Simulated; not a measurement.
No X, 93 electrons, occupied as [Rn] 5f7.

All-electron calculation, scalar-relativistic Kohn-Sham, LB94 model potential, spin-polarised, spherical densities, finite nucleus; open shells are filled with parallel spins first (spin-orbit coupling, left out, can overturn this in heavy ions); Fermi nuclear charge, rms radius 5.9 fm (estimated from 0.836 A^(1/3) + 0.57 fm). Program: a radial shooting solver on a logarithmic mesh with Libxc functionals.

Energy parts (eV):
| part | energy |
|---|---|
| kinetic | 1231288.62 |
| electron-nucleus | -2559330.46 |
| Hartree | 349632.41 |
(The LB94 potential has no energy functional, so no total or exchange-correlation energy is given.)

Orbitals (lengths in bohr, moments of r in powers of bohr; r(90%) holds 90 % of the orbital's charge):
orbital	occ.	eigenvalue (eV)	<r^2>	<1/r>	r(90%)
1s up	1	-150559.2	0.0001921	150.0	0.0218
1s down	1	-150559.2	0.0001921	150.0	0.0218
2s up	1	-29499.57	0.002828	35.44	0.0764
2s down	1	-29499.62	0.002828	35.44	0.0764
2p up	3	-23521.60	0.002697	27.67	0.0769
2p down	3	-23521.65	0.002697	27.67	0.0769
3s up	1	-7822.379	0.01819	12.89	0.185
3s down	1	-7821.973	0.01819	12.89	0.185
3p up	3	-6201.778	0.02044	10.76	0.199
3p down	3	-6201.224	0.02044	10.76	0.199
3d up	5	-5013.696	0.01721	9.848	0.188
3d down	5	-5013.330	0.01720	9.849	0.188
4s up	1	-2235.975	0.08232	5.648	0.386
4s down	1	-2234.860	0.08239	5.645	0.386
4p up	3	-1710.309	0.09916	4.812	0.426
4p down	3	-1709.617	0.09925	4.809	0.426
4d up	5	-1258.040	0.1069	4.342	0.449
4d down	5	-1257.437	0.1070	4.339	0.449
4f up	7	-806.9737	0.09966	4.010	0.448
4f down	7	-806.0739	0.09981	4.007	0.449
5s up	1	-649.8436	0.3282	2.655	0.763
5s down	1	-649.2965	0.3267	2.662	0.761
5p up	3	-477.5502	0.4242	2.242	0.871
5p down	3	-475.9952	0.4213	2.252	0.868
5d up	5	-318.9034	0.5521	1.909	1.01
5d down	5	-316.3650	0.5468	1.921	1.00
5f up	7	-169.5314	0.8590	1.495	1.29
5f down	0	-166.0316	0.8524	1.508	1.29
6s up	1	-218.2029	1.334	1.235	1.53
6s down	1	-213.8943	1.343	1.230	1.54
6p up	3	-168.0715	1.849	1.021	1.81
6p down	3	-164.4500	1.882	1.009	1.83

The highest occupied level is 6p down at -164.45 eV. The configuration is held as typed, so some empty levels lie below it. The spin density at the nucleus is -55.1 e/bohr^3 (1s -0.1, 2s 3.2, 3s -49.8, 4s 83.7, 5s -137.1, 6s 44.9). The density falls to 0.001 e/bohr^3 at r = 2.65 bohr. Spin moment in Bohr magnetons: 7. Summed over all electrons, <r^2> = 32.15 bohr^2, which gives a Langevin (diamagnetic) susceptibility term of -25.5 x 10^-6 cm^3/mol.

The calculation behind this took 0.32 s (wall time) on one thread (processor not recorded).
